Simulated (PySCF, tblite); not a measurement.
Isomers of C4H14N2Si3, one GFN2-xTB conformer each. Single-point energies are computed at PBE0/pcSseg-1 (PySCF, gas phase, no added dispersion term), electronic only.

```json
{"SMILES": "[SiH3][C@H](C1CC1)[SiH]1N[SiH2]N1", "GFN2-xTB relative energy (kcal/mol)": "0.0"}
{"SMILES": "[H]/N=C/[C@@H]([C@@H]1C[SiH2]1)N([SiH3])[SiH3]", "GFN2-xTB relative energy (kcal/mol)": "40.8"}
{"SMILES": "C[SiH2]N([SiH3])[SiH2]CCC#N", "GFN2-xTB relative energy (kcal/mol)": "4.3"}
{"SMILES": "C[C@@H]([SiH3])[Si@](N)(C#N)C[SiH3]", "GFN2-xTB relative energy (kcal/mol)": "55.2"}
```

Conformers: `[SiH3:1][C@H:2]([CH:3]1[CH2:4][CH2:5]1)[SiH:6]1[NH:7][SiH2:8][NH:9]1` with Si1–C2–C3–C4 80°, Si1–C2–Si6–N7 64°; `[H]/[N:1]=[CH:2]/[C@@H:3]([C@@H:4]1[CH2:5][SiH2:6]1)[N:7]([SiH3:8])[SiH3:9]` with N1–C2–C3–C4 18°, C2–C3–C4–C5 48°, C2–C3–N7–Si8 143°; `[CH3:1][SiH2:2][N:3]([SiH3:4])[SiH2:5][CH2:6][CH2:7][C:8]#[N:9]` with C1–Si2–N3–Si4 -22°, Si2–N3–Si5–C6 -151°, N3–Si5–C6–C7 50°, Si5–C6–C7–C8 -178°; `[CH3:1][C@@H:2]([SiH3:3])[Si@:4]([NH2:5])([C:6]#[N:7])[CH2:8][SiH3:9]` with C1–C2–Si4–N5 -67°, C2–Si4–N5–H 171° and -48°, C2–Si4–C8–Si9 52°.

Question: What does PBE0/pcSseg-1 give for the same structures?

Answer: 
```tsv
SMILES	PBE0/pcSseg-1 E (Eh)	PBE0/pcSseg-1 (kcal/mol)	GFN2-xTB (kcal/mol)	point group
[SiH3][C@H](C1CC1)[SiH]1N[SiH2]N1	-1138.13469	0.0	0.0	C1
C[SiH2]N([SiH3])[SiH2]CCC#N	-1138.13035	2.7	4.3	C1
C[C@@H]([SiH3])[Si@](N)(C#N)C[SiH3]	-1138.11942	9.6	55.2	C1
[H]/N=C/[C@@H]([C@@H]1C[SiH2]1)N([SiH3])[SiH3]	-1138.02406	69.4	40.8	C1
```

Both levels put the same isomer lowest; measured from each level's own lowest isomer, the values differ by up to 45.6 kcal/mol (C[C@@H]([SiH3])[Si@](N)(C#N)C[SiH3]: 55.2 against 9.6). As drawn, the lowest has a four-membered ring, which the highest lacks; the highest has a C=N bond, which the lowest lacks.

Question: Which frontier levels, dipoles and rotational constants go with these structures?

Answer: 
| SMILES | HOMO (eV, PBE0/pcSseg-1) | LUMO (eV) | dipole (D) | A, B, C (MHz) |
| --- | --- | --- | --- | --- |
| [SiH3][C@H](C1CC1)[SiH]1N[SiH2]N1 | -6.86 | -0.11 | 0.77 | 1420, 729.0, 557.2 |
| C[SiH2]N([SiH3])[SiH2]CCC#N | -7.67 | -0.12 | 4.27 | 1723, 460.9, 424.1 |
| C[C@@H]([SiH3])[Si@](N)(C#N)C[SiH3] | -8.04 | -0.22 | 3.90 | 1127, 676.6, 574.3 |
| [H]/N=C/[C@@H]([C@@H]1C[SiH2]1)N([SiH3])[SiH3] | -6.42 | -0.71 | 1.93 | 1551, 649.7, 604.3 |

Question: What happens when harmonic zero-point energies from GFN2-xTB frequencies are added?

Answer: 
```csv
SMILES,ZPE (kcal/mol),electronic (kcal/mol),with ZPE (kcal/mol)
[SiH3][C@H](C1CC1)[SiH]1N[SiH2]N1,105.4,0.0,0.0
C[SiH2]N([SiH3])[SiH2]CCC#N,102.7,2.7,0.0
C[C@@H]([SiH3])[Si@](N)(C#N)C[SiH3],103.1,9.6,7.2
[H]/N=C/[C@@H]([C@@H]1C[SiH2]1)N([SiH3])[SiH3],102.0,69.4,65.9
```

The zero-point energies span 3.4 kcal/mol. The order is unchanged.

Wall time of the runs with 23 atoms in the input, where recorded: PBE0/pcSseg-1 NMR shielding in PySCF (4 runs), 97 s to 2.7 min each. They ran on one thread of Arm Neoverse N1 or Intel Xeon (where recorded). Some hosts were shared with other jobs, which can slow a run.
